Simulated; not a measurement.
Results of a calculation; reference values are marked as such.
Q: Ionisation of the protactinium ion Pa2+, [Rn] 5f2 6d1, to [Rn] 5f2 as the strength of local exchange is varied. Level of theory: Dirac Kohn-Sham, Slater X-alpha exchange (alpha = 2/3 is LDA exchange), no correlation, spin-unpolarised, spherical densities, finite nucleus; open shells are shared between the two j in proportion to 2j + 1; Fermi nuclear charge, rms radius 5.6995 fm (a radial shooting solver on a logarithmic mesh with Libxc functionals).

alpha  E(Pa2+) (hartree)  exchange (hartree)  IE (eV)  -e of the level emptied (eV)  <r> of it (bohr)
0.667        -27262.6310           -445.2817   16.896                12.831 (6d5/2)             2.903
0.676        -27268.6399           -451.3904   16.981                12.906 (6d5/2)             2.894
0.878        -27403.8590           -589.1938   18.987                14.704 (6d5/2)             2.720
0.959        -27458.2691           -644.8266   19.843                15.479 (6d5/2)             2.657
?            -27377.7000           -562.4842   18.585                14.341 (6d5/2)             2.752

Which alpha was used in the last row?

A: alpha = 0.839. NIST Atomic Spectra Database: 18.6 +/- 0.4 eV (semi-empirical). The Delta-SCF value meets it near alpha = 0.84. Spin polarisation and multiplet splitting are left out, so open shells lie too high by an amount that depends on their filling. Sharing an open shell by 2j + 1 raises it above the true ground level by a part of the spin-orbit splitting, which enters the differences from NIST.

Beside tabulated values, note that spin-unpolarised runs miss the spin-polarisation part of the exchange energy of open shells.

Cost: 10 timed runs behind this needed 0.14 to 0.16 s of wall time each (median 0.15 s), on one thread (processor not recorded).
